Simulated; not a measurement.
Reactions of H$_{5}$MgNOSi, SMILES `[NH2][Mg][O][SiH3]`.

Calculated with an electronic-structure code (gas phase, PBE0-D4/def2-TZVP geometries, no zero-point term in ΔE). CCSD(T)/CBS is the MP2 limit (def2-TZVPP, def2-QZVPP) plus CCSD(T) − MP2 in def2-TZVPP, frozen cores. This one scheme is used for every species. For Br, Mg outer-core shells are correlated without core-valence functions, which leaves a few kJ/mol of doubt a bond. Scalar relativity is left out up to krypton. Each species was taken in one conformer, which may not be the lowest.

| reaction | CCSD(T)/CBS(def2) (kJ/mol) |
| --- | --- |
| `[NH2][Mg][O][SiH3]` + `CB(N)[SiH3]` → `NB([SiH3])C[SiH3]` + `[NH2][Mg][OH]` | 118 |
| `[NH2][Mg][O][SiH3]` + `C[SiH]1CS1` → `[SiH3][SiH]1CS1` + `C[O][Mg][NH2]` | 225 |
| `[NH2][Mg][O][SiH3]` + H₂O → `[OH][Mg][O][SiH3]` + NH₃ | ? |
| `[NH2][Mg][O][SiH3]` + H₂ → `[MgH][O][SiH3]` + NH₃ | 37 |
| `[NH2][Mg][O][SiH3]` + HBr → `[NH2][Mg][Br]` + `O[SiH3]` | -51 |

(1) Fill in the missing values. (Best estimate.)

Largest T1 diagnostic: 0.013, for `[SiH3][SiH]1CS1`.

## Answers

(1) The calculation gave: `[NH2][Mg][O][SiH3]` + H₂O → `[OH][Mg][O][SiH3]` + NH₃: -60.7 kJ/mol.

Wall-clock times of runs on species here (2 to 15 atoms): PBE0-D4/def2-TZVPP single point (15 runs), 0.05 to 5.5 s each; PBE0-D4/def2-TZVP vibrational analysis (14 runs), 0.15 s to 3.9 min each. They ran on 2 to 4 threads of various AMD EPYC, Arm Neoverse and Intel Xeon processors (where recorded). Some hosts were shared with other jobs. The program was a development build.
